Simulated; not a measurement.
```yaml
crystal:
  periodic: [false, false, false]
  atoms:
    - {symbol: F, position_ang: [-2.074751, 0.889698, 0.299549]}
    - {symbol: Si, position_ang: [-0.561854, 0.750895, -0.305214]}
    - {symbol: Si, position_ang: [0.711341, 0.546544, 1.846182]}
    - {symbol: Ge, position_ang: [-0.248343, -1.075137, -1.573834]}
    - {symbol: H, position_ang: [-0.095336, 1.963943, -0.785105]}
    - {symbol: H, position_ang: [0.435604, 1.723748, 2.813017]}
    - {symbol: H, position_ang: [2.020453, 0.502865, 1.447455]}
    - {symbol: H, position_ang: [0.308793, -0.768848, 2.492470]}
    - {symbol: h, position_ang: [-0.748929, -2.493029, -1.131184]}
    - {symbol: H, position_ang: [1.118562, -1.191324, -2.096023]}
    - {symbol: H, position_ang: [-1.200548, -0.930518, -2.948213]}
basis:
  gaussian: {orbitals: cc-pVDZ}
hamiltonian: {xc: {name: revPBE}}
```

```sh
$ dft run in.yaml --threads 4 --pin off --events-out ev --progress --plain --max-ram 10444MiB
```

It prints (some lines left out):

```
Error: YAML parse error: error: line 12 column 16: `h` is not an element symbol (H … Og, case-exact)
10 |     - {symbol: H, position_ang: [2.020453, 0.502865, 1.447455]}
11 |     - {symbol: H, position_ang: [0.308793, -0.768848, 2.492470]}
12 |     - {symbol: h, position_ang: [-0.748929, -2.493029, -1.131184]}
13 |     - {symbol: H, position_ang: [1.118562, -1.191324, -2.096023]}
14 |     - {symbol: H, position_ang: [-1.200548, -0.930518, -2.948213]}
```

Task: What is wrong with this run?

Result: An element symbol is wrong. The input was rejected before any iteration.
